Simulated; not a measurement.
N2 (SMILES N#N), singlet, geometry from GFN2-xTB.

The input:
Input:
```yaml
crystal:
  periodic: [false, false, false]
  atoms:
    - {symbol: N, position_ang: [-0.00000000, -0.00000000, -0.54911021]}
    - {symbol: N, position_ang: [0.00000000, 0.00000000, 0.54911021]}
basis:
  gaussian:
    orbitals: pcseg-1.json
hamiltonian:
  xc: pbe
```
The basis file holds pcseg-1 in the JSON format of the Basis Set Exchange.

Q: Give the total energy at the level PBE/pcseg-1.

A: -109.3883 Eh

Q: Predict the number of basis functions from PBE/pcseg-1.

A: 28
